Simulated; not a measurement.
Coulomb parameter of the 5f shell of the californium ion Cf2+ in the model configuration [Rn] 5f8.5 6d1.5, as a second difference U = [E(n + 0.5) + E(n - 0.5) - 2 E(n)] / (0.5)^2 with all orbitals relaxed. "Bare": the charge of the atom changes with n. "Screened": the 6d shell takes up the change at fixed total charge, which measures U(5f,5f) + U(6d,6d) - 2 U(5f,6d). All-electron calculation, scalar-relativistic Kohn-Sham, r2SCAN, spin-unpolarised, spherical densities, finite nucleus; meta-GGA in the generalised Kohn-Sham scheme; Fermi nuclear charge, rms radius 5.84 fm (estimated from 0.836 A^(1/3) + 0.57 fm). Program: a radial shooting solver on a logarithmic mesh with Libxc functionals.

case,configuration,E - E(n) (eV)
start,[Rn] 5f8.5 6d1.5,0.000
bare +0.5,[Rn] 5f9 6d1.5,-10.626
bare -0.5,[Rn] 5f8 6d1.5,14.164
screened +0.5,[Rn] 5f9 6d1,-4.512
screened -0.5,[Rn] 5f8 6d2,5.248

U(bare) = 14.152 eV, U(screened by 6d) = 2.943 eV, against the Slater integral F0(5f,5f) = 22.239 eV with frozen orbitals.

Cost: 5 timed runs behind this needed 0.18 to 0.19 s of wall time each (median 0.18 s), on one thread (processor not recorded).
